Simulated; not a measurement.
`C#CC(F)[SiH3]` → `FC1C=C1[SiH3]`  (isomerisation)

Computed with an electronic-structure code on PBE0-D4/def2-TZVP structures; ΔE is electronic, products minus reactants. CBS: MP2 limit from def2 TZ/QZ plus the TZ coupled-cluster correction, frozen cores. Functionals use def2-TZVPP. B3LYP here is the variant with VWN-RPA as its local correlation; programs differ in this.

```tsv
level	ΔE (kJ/mol)
PBE0-D4	-19.2
B3LYP	2.7
MP2/def2-TZVPP	1.6
CCSD/def2-TZVPP	5.2
```

Question: What does CCSD(T)/CBS give? (An estimate is asked.)

Answer: The calculation gave: +3.2 kJ/mol. The listed levels differ from it by -22.4, -0.5, -1.6, 2.0 kJ/mol.

Largest T1 diagnostic among the species: 0.013.

In def2-TZVPP, CCSD(T) changes the Hartree–Fock value by −4.8 kJ/mol (the triples alone add −0.3 kJ/mol) and MP2 changes it by −8.1 kJ/mol. From PBE to PBE0 (25 % exact exchange), in def2-TZVPP and without D4, ΔE moves by −4.5 kJ/mol.

CCSD(T)/CBS has its own doubt, a few kJ/mol and more with outer-core shells, so smaller differences from it don't rank the levels.

Wall-clock times of runs on species here (10 atoms): PBE0-D4/def2-TZVPP single point (2 runs), 2.3 to 2.4 s each; PBE0-D4/def2-TZVP vibrational analysis, 1.9 min. They ran on 4 threads of Arm Neoverse V1 or Arm Neoverse V2. The hosts were shared, so the times are rough. The program was a development build.
